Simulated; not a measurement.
Values are calculated unless marked as measured or tabulated.
Lv I, configuration [Rn] 5f14 6d9 7s2 7p5 (a chosen configuration; the ground configuration is not known).

Level of theory: Dirac Kohn-Sham, LDA (Slater exchange, Perdew-Wang correlation), spin-unpolarised, spherical densities, finite nucleus; open shells fill j = l - 1/2 first; Fermi nuclear charge, rms radius 6.12 fm (estimated from 0.836 A^(1/3) + 0.57 fm) (a radial shooting solver on a logarithmic mesh with Libxc functionals).

Energy parts (hartree):
part                        energy
total                  -52213.1664
kinetic                 77827.0869
electron-nucleus      -147636.6236
Hartree                 18327.3476
exchange-correlation     -730.9773

Orbitals (lengths in bohr, moments of r in powers of bohr):
| orbital | occ. | eigenvalue (hartree) | <r> | <r^4> | <r^2> | small-component weight |
|---|---|---|---|---|---|---|
| 1s1/2 | 2 | -7747.978 | 0.009161 | 4.961e-08 | 0.0001240 | 2.25e-01 |
| 2s1/2 | 2 | -1603.125 | 0.03751 | 5.772e-06 | 0.001746 | 5.62e-02 |
| 2p1/2 | 2 | -1569.478 | 0.02865 | 2.900e-06 | 0.001096 | 5.73e-02 |
| 2p3/2 | 4 | -1080.600 | 0.04281 | 9.983e-06 | 0.002242 | 4.19e-02 |
| 3s1/2 | 2 | -433.5049 | 0.1001 | 0.0002105 | 0.01166 | 1.98e-02 |
| 3p1/2 | 2 | -415.5268 | 0.09195 | 0.0001663 | 0.01006 | 2.00e-02 |
| 3p3/2 | 4 | -296.5806 | 0.1172 | 0.0004039 | 0.01604 | 1.54e-02 |
| 3d3/2 | 4 | -266.8645 | 0.09965 | 0.0002407 | 0.01168 | 1.53e-02 |
| 3d5/2 | 6 | -247.5211 | 0.1063 | 0.0002988 | 0.01317 | 1.44e-02 |
| 4s1/2 | 2 | -126.3663 | 0.2149 | 0.003939 | 0.05242 | 7.80e-03 |
| 4p1/2 | 2 | -117.2159 | 0.2097 | 0.003727 | 0.05038 | 7.77e-03 |
| 4p3/2 | 4 | -82.91077 | 0.2554 | 0.007944 | 0.07420 | 5.98e-03 |
| 4d3/2 | 4 | -68.34224 | 0.2463 | 0.007412 | 0.06992 | 5.75e-03 |
| 4d5/2 | 6 | -63.03543 | 0.2581 | 0.008826 | 0.07653 | 5.40e-03 |
| 4f5/2 | 6 | -43.95820 | 0.2369 | 0.007001 | 0.06465 | 5.05e-03 |
| 4f7/2 | 8 | -42.37782 | 0.2423 | 0.007590 | 0.06752 | 4.90e-03 |
| 5s1/2 | 2 | -34.29242 | 0.4223 | 0.05535 | 0.1998 | 3.03e-03 |
| 5p1/2 | 2 | -30.06402 | 0.4268 | 0.05912 | 0.2051 | 2.93e-03 |
| 5p3/2 | 4 | -19.93705 | 0.5147 | 0.1240 | 0.2974 | 2.20e-03 |
| 5d3/2 | 4 | -13.69748 | 0.5396 | 0.1581 | 0.3299 | 1.95e-03 |
| 5d5/2 | 6 | -12.30431 | 0.5648 | 0.1894 | 0.3610 | 1.81e-03 |
| 6s1/2 | 2 | -7.06825 | 0.8437 | 0.8697 | 0.7923 | 9.60e-04 |
| 6p1/2 | 2 | -5.44707 | 0.8887 | 1.096 | 0.8819 | 8.68e-04 |
| 5f5/2 | 6 | -4.85127 | 0.6344 | 0.3479 | 0.4651 | 1.39e-03 |
| 5f7/2 | 8 | -4.53693 | 0.6492 | 0.3822 | 0.4870 | 1.33e-03 |
| 6p3/2 | 4 | -3.11950 | 1.103 | 2.634 | 1.359 | 5.81e-04 |
| 6d3/2 | 4 | -1.17599 | 1.343 | 6.513 | 2.047 | 3.90e-04 |
| 6d5/2 | 5 | -0.96287 | 1.432 | 8.576 | 2.333 | 3.44e-04 |
| 7s1/2 | 2 | -0.83561 | 1.937 | 26.05 | 4.203 | 1.92e-04 |
| 7p1/2 | 2 | -0.43566 | 2.275 | 54.18 | 5.871 | 1.36e-04 |
| 7p3/2 | 3 | -0.17487 | 3.208 | 232.1 | 11.81 | 6.41e-05 |

The highest occupied level is 7p3/2 at -4.759 eV. Summed over all electrons, <r^2> = 98.81 bohr^2, which gives a Langevin (diamagnetic) susceptibility term of -78.3 x 10^-6 cm^3/mol. The electron density at the nucleus is 5.027e+07 e/bohr^3.

The run behind this took 0.27 s on one thread (processor not recorded).
